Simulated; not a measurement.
trans-V(NHMe2)2Cl4 (C₄H₁₄Cl₄N₂V), relaxed as a doublet with UKS r2SCAN-D4/def2-SVP, starting from the GFN2-xTB geometry. Force threshold 0.03 eV/Å.

Start:

Cartesian coordinates in Å:
```
C -2.432 1.037 -1.689
C -3.085 -0.238 0.244
C 3.084 0.264 -0.235
C 2.437 -1.055 1.670
Cl -0.201 -2.029 0.367
Cl 0.176 2.023 -0.359
Cl -0.589 0.453 2.173
Cl 0.607 -0.466 -2.154
N -2.060 -0.039 -0.775
N 2.058 0.037 0.778
V 0.000 -0.004 0.004
H -1.993 -0.895 -1.334
H -1.669 1.135 -2.463
H -2.504 1.975 -1.136
H -3.401 0.831 -2.163
H -4.068 -0.413 -0.212
H -2.823 -1.092 0.869
H -3.139 0.651 0.875
H 1.984 0.880 1.354
H 2.815 1.127 -0.846
H 3.149 -0.613 -0.881
H 4.064 0.441 0.227
H 3.406 -0.856 2.145
H 1.677 -1.171 2.444
H 2.509 -1.982 1.098
```

```json
{"step": "1", "energy (eV)": "-83109.3361", "largest force component (eV/Å)": "3.187", "SCF passes": "37"}
{"step": "2", "energy (eV)": "-83109.8818", "largest force component (eV/Å)": "0.368", "SCF passes": "53"}
{"step": "3", "energy (eV)": "-83109.9155", "largest force component (eV/Å)": "0.172", "SCF passes": "43"}
{"step": "4 (rejected)", "energy (eV)": "-83109.8955", "largest force component (eV/Å)": "0.530", "SCF passes": "34"}
{"step": "5", "energy (eV)": "-83109.9284", "largest force component (eV/Å)": "0.053", "SCF passes": "36"}
{"step": "6", "energy (eV)": "-83109.9298", "largest force component (eV/Å)": "0.005", "SCF passes": "38"}
```

Force components are those of the run's own axes.

End:

Cartesian coordinates in Å:
```
C -2.414 1.050 -1.679
C -3.100 -0.256 0.265
C 3.098 0.276 -0.257
C 2.418 -1.065 1.664
Cl -0.270 -2.229 0.387
Cl 0.258 2.225 -0.381
Cl -0.622 0.484 2.138
Cl 0.628 -0.493 -2.128
N -2.050 -0.026 -0.742
N 2.049 0.024 0.745
V -0.001 -0.002 0.003
H -1.945 -0.890 -1.284
H -1.632 1.146 -2.443
H -2.485 1.998 -1.131
H -3.384 0.829 -2.158
H -4.067 -0.458 -0.228
H -2.816 -1.106 0.898
H -3.193 0.636 0.899
H 1.938 0.878 1.301
H 2.808 1.132 -0.880
H 3.200 -0.606 -0.903
H 4.063 0.481 0.240
H 3.389 -0.849 2.145
H 1.638 -1.175 2.428
H 2.491 -2.004 1.101
```

By distances, no bond broke or formed. The bond that changes most is Cl5–V11, from 2.07 to 2.28 Å (atoms count from 1).

No frequencies were taken in this run, so the end may be a saddle point.

It took 27 s on 2 threads of AMD EPYC 7R13 on a shared host and a share (18 GiB) of an NVIDIA H100 80GB HBM3, peak host memory 1 GiB.
